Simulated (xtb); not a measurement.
Input for xtb:
```
$ xtb mol.xyz --gfn 0 --uhf 1 --alpb benzene --json

# file mol.xyz
7

Si    -1.54892639    -0.09194217     0.27867756
Ge     0.78199144     0.05566743    -0.19621592
H     -2.12792534    -1.10565042    -0.60367109
H     -2.15100443     1.20907190    -0.01374444
H     -1.85259815    -0.44954338     1.66619045
H      1.43037867    -1.20061145     0.47032318
H      1.36239242     1.05256596     0.85832548
```

Task: What does this run give for the total energy, partial charges in atom order?

Result: 
The total energy is -6.6687 Eh and the partial charges in atom order is Si1 0.35, Ge2 0.44, H3 -0.15, H4 -0.15, H5 -0.15, H6 -0.17, H7 -0.17.
